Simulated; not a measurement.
Isoelectronic series with 72 electrons, all held in the configuration [Xe] 4f14 5d4, which need not be the ground one along the series. Calculated with a radial shooting solver on a logarithmic mesh with Libxc functionals: scalar-relativistic Kohn-Sham, PBEsol, spin-polarised, spherical densities, point nucleus; open shells are filled with parallel spins first (spin-orbit coupling, left out, can overturn this in heavy ions). Total energies (hartree) and orbital eigenvalues (eV) (* marks an orbital that is empty in some or all of the ions):

ion    E (hartree)     5f up*     6s up*   5d down*      5d up    5p down      5p up    5s down
Cm24+  -31003.4458  -495.8187  -495.8945  -631.8085  -638.5378  -773.0192  -779.4572  -911.4874
Es27+  -33534.3145  -610.3656  -599.4360  -761.5698  -768.7418  -919.7639  -926.6532  -1082.250
No30+  -36205.7233  -735.2876  -712.7381  -901.8683  -909.4831  -1078.143  -1085.479  -1268.490
Db33+  -39027.2062  -870.4845  -836.1882  -1052.675  -1060.735  -1248.244  -1256.023  -1471.038
Hs36+  -42010.4043  -1015.880  -970.2731  -1213.977  -1222.485  -1430.176  -1438.398  -1690.925
Rg39+  -45169.8196  -1171.414  -1115.605  -1385.772  -1394.732  -1624.064  -1632.729  -1929.442
Fl42+  -48523.9727  -1337.038  -1272.963  -1568.064  -1577.482  -1830.047  -1839.157  -2188.235
Ts45+  -52097.2630  -1512.707  -1443.359  -1760.858  -1770.743  -2048.271  -2057.829  -2469.453

5f up drops below 6s up between Cm24+ and Es27+.

Cost: 8 timed runs behind this took 0.26 to 0.4 s of wall time each (median 0.33 s), on one thread (processor not recorded).
